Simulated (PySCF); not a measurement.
Species: AlMe2(sacsac), C7H13AlS2.
SMILES: `CC1=CC(C)=[S]->[Al]([CH3])([CH3])[S]1`

Level of theory: TDDFT CAM-B3LYP/def2-SVPD, vertical, gas phase, core orbitals frozen in the response in PySCF 2.14.0, density-fitted response routines. Geometry: PBE0-D3(BJ)/def2-SVP, one conformer, isolated molecule.

**Question.** List the vertical singlet excitations with oscillator strengths and describe the spectrum.

**Answer.** 

| state | E (eV) | E (hartree) | f | main configurations (H = HOMO, L = LUMO) |
| --- | --- | --- | --- | --- |
| S1 | 3.20 | 0.1175 | 0.072 | H→L (64%), H-1→L (32%) |
| S2 | 3.26 | 0.1197 | 0.047 | H-1→L (64%), H→L (32%) |
| S3 | 4.18 | 0.1535 | 0.016 | H-3→L (76%), H-2→L (13%) |
| S4 | 4.37 | 0.1605 | 0.060 | H-2→L (85%), H-3→L (13%) |
| S5 | 5.17 | 0.1901 | 0.160 | H-4→L (94%) |
| S6 | 5.58 | 0.2051 | 0.027 | H-5→L (78%), H-6→L (8%) |
| S7 | 6.13 | 0.2253 | 0.042 | H→L+1 (84%) |
| S8 | 6.37 | 0.2341 | 0.071 | H→L+2 (69%), H-6→L (12%) |
| S9 | 6.42 | 0.2358 | 0.076 | H-6→L (59%), H→L+2 (14%), H-5→L (11%) |
| S10 | 6.58 | 0.2418 | 0.047 | H→L+3 (43%), H→L+5 (34%) |
| S11 | 6.71 | 0.2464 | 0.0042 | H-1→L+2 (48%), H-1→L+1 (16%), H-11→L (12%) |
| S12 | 6.80 | 0.2500 | 0.012 | H-12→L (42%), H-8→L (20%), H-13→L (12%) |
| S13 | 6.84 | 0.2513 | 0.054 | H-1→L+1 (40%), H→L+4 (21%), H→L+6 (16%) |
| S14 | 6.86 | 0.2523 | 0.080 | H-2→L+1 (23%), H→L+5 (16%) |
| S15 | 6.90 | 0.2535 | 0.078 | H→L+6 (23%), H-1→L+1 (15%), H-2→L+1 (10%) |

Triplets (Tamm–Dancoff): T1 2.10 eV, H→L (90%); T2 2.77 eV, H-1→L (94%); T3 3.84 eV, H-4→L (85%); T4 3.96 eV, H-3→L (81%).

The lowest singlet lies at 3.20 eV (388 nm, visible) and is of moderate strength; its leading configuration is HOMO→LUMO (64%). The most intense listed level is S5 at 5.17 eV (240 nm, f = 0.160), 1.98 eV above S1. Löwdin shares by element: HOMO sulfur 45%, carbon 26% or more (atoms not listed hold the other 29%); LUMO carbon 46% or more, sulfur 32% (atoms not listed hold the other 22%). Orbital energies (eV): HOMO-3 -9.24, HOMO-2 -8.81, HOMO-1 -8.57, HOMO -7.89, LUMO -1.96, LUMO+1 0.67, LUMO+2 1.14. The listed states span 3.70 eV, and the widest gap between neighbours is 0.92 eV (S2 to S3). The oscillator strengths of these states sum to 0.845; summed over the whole spectrum of an exact calculation they would give the number of electrons, 100 (Thomas–Reiche–Kuhn). 2 computed singlets (S1 to S2) lie in the visible range (380 to 750 nm), the largest f among them at 388 nm, f = 0.072; light of that wavelength is violet, and its complementary colour is yellow-green; a Tamm–Dancoff triplet lies at 589 nm, without intensity as long as spin–orbit coupling is left out. Singlets were solved by full linear response, triplets in the Tamm–Dancoff approximation.

Cost: the TDDFT CAM-B3LYP/def2-SVPD run behind this (23 atoms in its input) took 60 s of wall time on 2 threads of AMD EPYC 9R45, with a peak memory of 2.3 GiB. The host was shared, so the time is rough.
